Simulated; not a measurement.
Reaction (formal exchange of groups at a C–Ge bond): `[CH3][GeH2][Se]C` + `[F][GeH2][GeH3]` → `[CH3][GeH]([F])[GeH3]` + `C[Se][GeH3]`

Calculated with an electronic-structure code (gas phase, PBE0-D4/def2-TZVP geometries, no zero-point term in ΔE). CCSD(T)/CBS is the MP2 limit (def2-TZVPP, def2-QZVPP) plus CCSD(T) − MP2 in def2-TZVPP, frozen cores. For Ge, Se outer-core shells are correlated without core-valence functions, which leaves a few kJ/mol of doubt a bond. Scalar relativity is left out up to krypton. One conformer a species, not always the lowest.

`[CH3][GeH2][Se]C`:

```xyz
12

C    -0.666   -0.580    1.625
Ge    0.709   -1.059    0.325
Se    1.619    0.852   -0.699
C    -0.005    1.408   -1.638
H    -1.484   -0.052    1.134
H    -1.066   -1.480    2.096
H    -0.240    0.066    2.392
H     0.109   -1.964   -0.772
H     1.895   -1.769    1.000
H     0.265    2.280   -2.231
H    -0.350    0.615   -2.300
H    -0.786    1.683   -0.931
```

`[F][GeH2][GeH3]`:

Z-matrix (Å, degrees):
```
Ge
Ge 1 2.424
F 1 1.750 2 106.5
H 1 1.539 2 114.0 3 -115.9
H 1 1.539 2 114.0 3 115.9
H 2 1.537 1 109.0 3 179.5
H 2 1.534 1 109.7 3 59.9
H 2 1.534 1 109.8 3 -60.8
```

`[CH3][GeH]([F])[GeH3]`:

Z-matrix (Å, degrees):
```
C
Ge 1 1.943
H 1 1.090 2 110.1
H 1 1.092 2 110.2 3 -120.1
H 1 1.091 2 109.7 3 120.0
F 2 1.755 1 105.7 3 -61.6
Ge 2 2.427 1 114.7 3 54.4
H 2 1.543 1 111.8 3 -175.1
H 7 1.535 2 110.6 1 -176.1
H 7 1.536 2 109.8 1 -55.3
H 7 1.539 2 109.5 1 63.9
```

`C[Se][GeH3]`:

```xyz
9

C    -0.506    0.882   -1.274
Se   -1.203    0.633    0.537
Ge    0.462   -0.848    1.267
H     0.490    1.319   -1.241
H    -1.188    1.570   -1.772
H    -0.492   -0.065   -1.810
H     0.129   -1.205    2.721
H     1.843   -0.175    1.180
H     0.466   -2.112    0.390
```

```json
{"level": "MP2/def2-TZVPP", "ΔE (kJ/mol)": "-5.2"}
{"level": "CCSD(T)/def2-TZVPP", "ΔE (kJ/mol)": "-6.0"}
```

Q: What does CCSD(T)/CBS give? (Best estimate.)

A: the program gave: -6.6 kJ/mol. The listed levels differ from it by 1.4, 0.6 kJ/mol.

Largest T1 diagnostic among the species: 0.012.

CCSD(T)/CBS has its own doubt, a few kJ/mol and more with outer-core shells, so smaller differences from it don't rank the levels.

Wall-clock times of runs on species here (8 to 12 atoms): PBE0-D4/def2-TZVPP single point (4 runs), 1.8 to 8.5 s each on 2 to 4 threads; MP2/def2-QZVPP single point (4 runs), 4.1 to 20 s each on 2 to 4 threads, plus one NVIDIA H100 GPU for 2 of the runs; CCSD(T)/def2-TZVPP single point (4 runs), 4.4 s to 1.9 min each on 2 to 4 threads, plus one NVIDIA H100 GPU for 2 of the runs; PBE0-D4/def2-TZVP vibrational analysis (3 runs), 56 s to 7.1 min each on 2 to 4 threads. They ran on various AMD EPYC and Arm Neoverse processors (where recorded). Some hosts and some GPUs were shared with other jobs. The program was a development build.
